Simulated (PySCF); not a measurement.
Computed with PBE-D3(BJ)/def2-TZVP // PBE-D3(BJ)/def2-SVP in PySCF. All species are isolated molecules in the gas phase. One relaxed conformer stands for a flexible species; it need not be the lowest. 

Reference species: [Zn(CH3)(Cl)] (neutral, multiplicity 1).

charge on the central atom (Mulliken): 0.38 e
LUMO: -1.37 eV
mean distance from the central atom to its bonded neighbours: 2.027 Å
charge on the central atom (meta-Löwdin): 1.07 e

Changed species: [Zn(CH3)2] (Y = CH3; the reference has Y = Cl).

Problem. Predict the effect on the charge on the central atom (Mulliken), LUMO, mean distance from the central atom to its bonded neighbours and charge on the central atom (meta-Löwdin).

Solution. the charge on the central atom (Mulliken) falls by 0.07 e, to 0.31 e; the LUMO rises by 0.83 eV, to -0.54 eV; the mean distance from the central atom to its bonded neighbours falls by 0.080 Å, to 1.947 Å; the charge on the central atom (meta-Löwdin) falls by 0.06 e, to 1.01 e.
